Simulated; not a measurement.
One change: `[CH3][Ga]([NH2])[SH]` becomes `[CH3][Ga]([SH])[CH2]F`.

PBE0-D4/def2-TZVP geometries, multiplicity 1. Each molecule was computed in one conformer, which needn't be the lowest.

Scalar relativity is left out up to krypton.

```csv
property,`[CH3][Ga]([NH2])[SH]`
HOMO energy (PBE0/def2-TZVPP) / eV,-7.01
size of the dipole moment (PBE/def2-TZVPP) / D,2.10
LUMO energy (B3LYP/def2-TZVPP) / eV,-0.21
HOMO energy (ωB97M-V/def2-TZVPP) / eV,-9.26
HOMO–LUMO gap (B3LYP/def2-TZVPP) / eV,6.55
HOMO–LUMO gap (ωB97M-V/def2-TZVPP) / eV,10.97
```

Give the same properties after the change, and the shifts. (Estimate.)

Computed: 
| property | `[CH3][Ga]([SH])[CH2]F` | shift |
| --- | --- | --- |
| HOMO energy (PBE0/def2-TZVPP) / eV | -7.58 | -0.57 |
| size of the dipole moment (PBE/def2-TZVPP) / D | 1.03 | -1.07 |
| LUMO energy (B3LYP/def2-TZVPP) / eV | -1.14 | -0.93 |
| HOMO energy (ωB97M-V/def2-TZVPP) / eV | -9.79 | -0.53 |
| HOMO–LUMO gap (B3LYP/def2-TZVPP) / eV | 6.20 | -0.35 |
| HOMO–LUMO gap (ωB97M-V/def2-TZVPP) / eV | 10.60 | -0.37 |

With PBE0 the HOMO falls by 0.57 eV and the LUMO falls by 0.91 eV, so the gap narrows by about 0.34 eV. PBE moves the HOMO by -0.67 eV and ωB97M-V by -0.53 eV. Dipoles are sizes alone; their direction can turn.

B3LYP here is the variant with VWN-RPA as its local correlation; programs differ in this.

Positive LUMOs are unbound, so they and the gaps depend on the basis.

Wall times of runs on species here (10 to 11 atoms): PBE0-D4/def2-TZVPP single point (2 runs), 3.7 to 4.2 s each on 2 to 4 threads; PBE0-D4/def2-TZVP vibrational analysis, 50 s on one NVIDIA H100 GPU, with 2 threads. They ran on AMD EPYC 7R13 or Arm Neoverse V2. The hosts and some GPUs were shared with other jobs. The program was a development build.
